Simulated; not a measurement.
GaH3 adduct: PBE-D4/def2-SVP single points on relaxed structures, gas phase. Core potentials for Te, no spin–orbit coupling. Binding counts from free atoms in the multiplicity of their measured ground term, without zero-point energy. The structures are stationary points that may keep the symmetry of their start.

(1) Estimate the order by binding per atom (eV), lowest first.
A. Ga(NH2Me)H3 (CH8GaN) (singlet)
B. Ga(H2S)H3 (GaH5S) (singlet)
C. Ga(CO)H3 (CH3GaO) (singlet)
D. Ga(NCMe)H3 (C2H6GaN) (singlet)
E. Ga(H2O)H3 (GaOH5) (singlet)
F. Ga(NH3)H3 (GaNH6) (singlet)
G. Ga(SeMe2)H3 (C2H9GaSe) (singlet)
H. Ga(CNMe)H3 (C2H6GaN) (singlet)
I. Ga(AsH3)H3 (GaAsH6) (singlet)

(1) I (2.29), B (2.38), E (2.71), F (2.79), A (3.20), G (3.26), C (3.44), H (3.61), D (3.69).

In full:

| species | atoms | state | geometry | HOMO (eV) | LUMO (eV) | gap (eV) | binding per atom (eV) | point group (within 0.1 Å) |
| --- | --- | --- | --- | --- | --- | --- | --- | --- |
| Ga(CO)H3 (CH3GaO) | 6 | singlet | PBE0-D4/def2-TZVP | -7.06 | -2.95 | 4.12 | 3.44 | – |
| Ga(H2O)H3 (GaOH5) | 7 | singlet | r2SCAN-D4/def2-TZVP | -6.38 | -1.18 | 5.20 | 2.71 | – |
| Ga(H2S)H3 (GaH5S) | 7 | singlet | PBE0-D4/def2-TZVP | -6.55 | -1.02 | 5.53 | 2.38 | Cs |
| Ga(PH3)H3 (GaPH6) | 8 | singlet | PBE0-D4/def2-TZVP | -6.55 | -0.65 | 5.90 | 2.41 | – |
| Ga(NH3)H3 (GaNH6) | 8 | singlet | PBE0-D4/def2-TZVP | -6.13 | -0.66 | 5.47 | 2.79 | C3v |
| Ga(AsH3)H3 (GaAsH6) | 8 | singlet | B3LYP-D4/def2-TZVP | -6.66 | -1.06 | 5.60 | 2.29 | C3 |
| Ga(NCMe)H3 (C2H6GaN) | 10 | singlet | r2SCAN-D4/def2-SVP | -6.02 | -1.56 | 4.46 | 3.69 | – |
| Ga(CNMe)H3 (C2H6GaN) | 10 | singlet | r2SCAN-D4/def2-SVP | -6.11 | -1.75 | 4.36 | 3.61 | C3v |
| Ga(NH2Me)H3 (CH8GaN) | 11 | singlet | PBE-D4/def2-SVP | -6.12 | -0.49 | 5.63 | 3.20 | Cs |
| Ga(SeMe2)H3 (C2H9GaSe) | 13 | singlet | PBE0-D4/def2-SVP | -6.31 | -0.98 | 5.33 | 3.26 | – |
| Ga(TeMe2)H3 (C2H9GaTe) | 13 | singlet | PBE-D4/def2-SVP | -6.02 | -1.83 | 4.18 | 3.19 | – |
| Ga(AsMe3)H3 (C3H12AsGa) | 17 | singlet | r2SCAN-D4/def2-SVP | -6.19 | 0.02 | 6.21 | 3.43 | C3v |

The gap (eV) runs from 4.12 (Ga(CO)H3) to 6.21 (Ga(AsMe3)H3).

Cost: 36 of the runs behind this (inputs of 6 to 17 atoms) needed 0.4 to 40 s of wall time each (median 2.3 s), on 2 to 4 threads of various AMD EPYC, Arm Neoverse and Intel Xeon processors. Of these: PBE-D4/def2-SVP single point (12 runs, 6 to 17 atoms), 0.4 to 2.7 s each on 2 to 4 threads; B3LYP-D4/def2-TZVP relaxation (8 atoms), 3.7 s on 4 threads; r2SCAN-D4/def2-SVP relaxation (3 runs, 10 to 17 atoms), 6 to 31 s each on 2 to 4 threads; PBE0-D4/def2-SVP relaxation (13 atoms), 40 s on 2 threads. Each time covers all that its run computed. The hosts were shared, and the program was a development build.
